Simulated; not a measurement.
Two structures of CH3F3OSi, singlet, reached by relaxing down either side of one saddle point (PBE0-D4/def2-TZVP). Energies are electronic, without zero-point energy. Program: an electronic-structure code. Basis: def2-TZVPP and def2-QZVPP. Cores are frozen in the correlated methods. Extrapolation: Hartree–Fock as exp(−7.88 √X), correlation as X^−2.97. First:

Si1  (-1.301, -0.030, -0.010)
O2  (0.126, -0.512, 0.519)
C3  (1.395, -0.048, 0.091)
H4  (1.502, 1.024, 0.278)
F5  (-2.407, -0.823, 0.766)
F6  (-1.483, -0.290, -1.551)
F7  (-1.530, 1.510, 0.218)
H8  (2.152, -0.584, 0.662)
H9  (1.545, -0.246, -0.973)
(Å)

Second:

```
9
angstrom
Si -1.3313 0.8112 0.0396
O 1.2386 -0.1845 0.7140
C 1.7387 -0.9964 -0.0129
H -0.5449 1.8299 0.7219
F -1.6272 -0.4598 0.9214
F -0.6985 0.3463 -1.3319
F -2.7396 1.4288 -0.3274
H 2.7055 -1.4724 0.2351
H 1.2586 -1.3031 -0.9597
```

(1) Which bonds change from the first to the second?

(2) Give the saddle point's structure and its height above each. (Judge from chemistry; the value comes from the calculation.)

The T1 diagnostic stays at or below 0.016.

## Answers

(1) CH₃F₃OSi ([CH3][O][Si]([F])([F])[F]) → SiHF₃ ([F][SiH]([F])[F]) + CH₂O ([CH2][O]); bonds formed: Si1–H4; bonds broken: Si1–O2, C3–H4.

(2) By the calculation: 3.757 eV above the first and 1.679 eV above the second (CCSD(T) at an estimated basis limit (MP2 extrapolated from triple and quadruple zeta, plus CCSD(T) − MP2 in triple zeta)).
Si1  (-0.926, 0.272, -0.024)
O2  (0.285, -1.330, -0.192)
C3  (1.219, -0.511, 0.007)
H4  (0.470, 0.911, 0.238)
F5  (-1.620, -0.517, 1.148)
F6  (-1.338, -0.006, -1.518)
F7  (-1.604, 1.708, 0.181)
H8  (1.713, -0.435, 0.991)
H9  (1.800, -0.091, -0.831)
(Å)

Labels in which every atom is bracketed show which atoms are joined, not bond orders.

For scale, one of the runs: CCSD(T)/def2-TZVPP, 239 basis functions, launched by `dft run in.yaml --threads 8 --pin off --events-out ev --progress --plain --max-ram 19148MiB`. The run took 89 s on 8 CPU threads of an Intel Xeon Platinum 8488C (shared host), with 5.1 GiB of host memory at its peak.
